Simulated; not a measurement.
Harmonic frequencies (cm⁻¹) at PBE0-D4/def2-TZVP from the program: 389, 395, 498, 586, 844, 964, 1140, 1152, 1283, 1363, 1433, 3201.

Q: Which molecule is it?
A. `IC1CO1`
B. `CC(=O)[SiH3]`
C. `C[S][AlH][O][InH2]`
D. `FC1N=C=N1`

A: D.

Wall times of runs on species here: PBE0-D4/def2-TZVP vibrational analysis (4 runs), 72 s to 3 min each. They ran on 2 to 4 threads of various Arm Neoverse and Intel Xeon processors. Shared hosts; development build.
